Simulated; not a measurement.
Species: Lr3+. Configuration: [Hg] 5f14 6p5.75 6f0.25 (fractional occupations, a model configuration). All-electron calculation, Dirac Kohn-Sham, BP86, spin-unpolarised, spherical densities, finite nucleus; open shells fill j = l - 1/2 first; Fermi nuclear charge, rms radius 5.95 fm (estimated from 0.836 A^(1/3) + 0.57 fm). Program: a radial shooting solver on a logarithmic mesh with Libxc functionals.

Normalised radial functions P(r) = r R(r) (large component), r in bohr:

| r | 6s1/2 | 6p3/2 | 6f7/2 |
|---|---|---|---|
| 0.0008027 | 0.0893 | 0.0013 | 0.0000 |
| 0.001114 | 0.1064 | 0.0023 | 0.0000 |
| 0.001547 | 0.1243 | 0.0041 | 0.0000 |
| 0.002165 | 0.1416 | 0.0074 | 0.0000 |
| 0.003005 | 0.1541 | 0.0130 | 0.0000 |
| 0.004171 | 0.1569 | 0.0225 | 0.0000 |
| 0.005791 | 0.1426 | 0.0378 | 0.0000 |
| 0.008103 | 0.1008 | 0.0620 | 0.0000 |
| 0.01125 | 0.0270 | 0.0954 | 0.0001 |
| 0.01562 | -0.0758 | 0.1358 | 0.0002 |
| 0.02168 | -0.1806 | 0.1713 | 0.0006 |
| 0.03009 | -0.2288 | 0.1755 | 0.0017 |
| 0.04211 | -0.1430 | 0.1086 | 0.0047 |
| 0.05845 | 0.0855 | -0.0416 | 0.0119 |
| 0.08115 | 0.3014 | -0.2074 | 0.0267 |
| 0.1126 | 0.2204 | -0.2173 | 0.0503 |
| 0.1576 | -0.2133 | 0.0468 | 0.0757 |
| 0.2188 | -0.4296 | 0.3250 | 0.0788 |
| 0.3038 | 0.0581 | 0.1655 | 0.0344 |
| 0.4217 | 0.6149 | -0.3443 | -0.0526 |
| 0.5901 | 0.1789 | -0.4252 | -0.1302 |
| 0.8191 | -0.7953 | 0.2117 | -0.1353 |
| 1.137 | -1.1098 | 0.8457 | -0.0635 |
| 1.579 | -0.6940 | 0.9003 | 0.0611 |
| 2.209 | -0.2220 | 0.5205 | 0.2248 |
| 3.066 | -0.0350 | 0.1698 | 0.3871 |
| 4.257 | -0.0022 | 0.0278 | 0.4916 |
| 5.909 | 0.0000 | 0.0019 | 0.4250 |
| 8.269 | 0.0000 | 0.0000 | 0.1927 |
| 11.48 | 0.0000 | 0.0000 | 0.0395 |
| 15.93 | 0.0000 | 0.0000 | 0.0028 |

6s1/2: eigenvalue -98.072 eV, 5 radial nodes at r = 0.0124, 0.0525, 0.136, 0.296, 0.627 bohr, <r> = 1.17 bohr, 90 % of the charge inside 1.67 bohr. 6p3/2: eigenvalue -53.175 eV, 4 radial nodes at r = 0.0541, 0.151, 0.340, 0.749 bohr, <r> = 1.55 bohr, 90 % of the charge inside 2.23 bohr. 6f7/2 (empty): eigenvalue -10.005 eV, 2 radial nodes at r = 0.350, 1.36 bohr, <r> = 5.00 bohr, 90 % of the charge inside 7.23 bohr.

Cost: the run behind this took 0.21 s on one thread (processor not recorded).
